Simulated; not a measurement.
Reactions of CH$_{6}$BNSi, SMILES `[SiH3]B1CN1`.

Isolated molecules relaxed with PBE0-D4/def2-TZVP; ΔE leaves out vibrations. CBS: MP2 limit from def2 TZ/QZ plus the TZ coupled-cluster correction, frozen cores. This one scheme is used for every species. DFT in def2-TZVPP. B3LYP here is the variant with VWN-RPA as its local correlation; programs differ in this. For Sc outer-core shells are correlated without core-valence functions, which leaves a few kJ/mol of doubt a bond. Scalar relativity is left out up to krypton. One conformer a species, not always the lowest.

```csv
reaction,B3LYP-D4 (eV)
`[SiH3]B1CN1` + `[OH][Sc]([OH])[OH]` → `[OH][Sc]([OH])[O][SiH3]` + `B1CN1`,-1.19
`[SiH3]B1CN1` + `O[SiH]1BN1` → `[SiH3][SiH]1BN1` + `OB1CN1`,-0.13
`[SiH3]B1CN1` + `OB[SiH3]` → `OB1CN1` + `[SiH3]B[SiH3]`,0.54
`[SiH3]B1CN1` + `C[SiH](F)F` → `CB1CN1` + `F[SiH](F)[SiH3]`,0.14
```

Q: Give the CCSD(T)/CBS values in the same order. (Estimate.)

A: Computed: -1.22, -0.04, 0.56, 0.20 eV.

Largest T1 diagnostic: 0.016, for `[OH][Sc]([OH])[OH]`.

Wall times of runs on species here (7 to 10 atoms): PBE0-D4/def2-TZVPP single point (12 runs), 1.1 to 4.2 s each; PBE0-D4/def2-TZVP vibrational analysis (12 runs), 29 s to 3.1 min each. They ran on 2 to 4 threads of various AMD EPYC, Arm Neoverse and Intel Xeon processors (where recorded). Some hosts were shared, and the program was a development build.
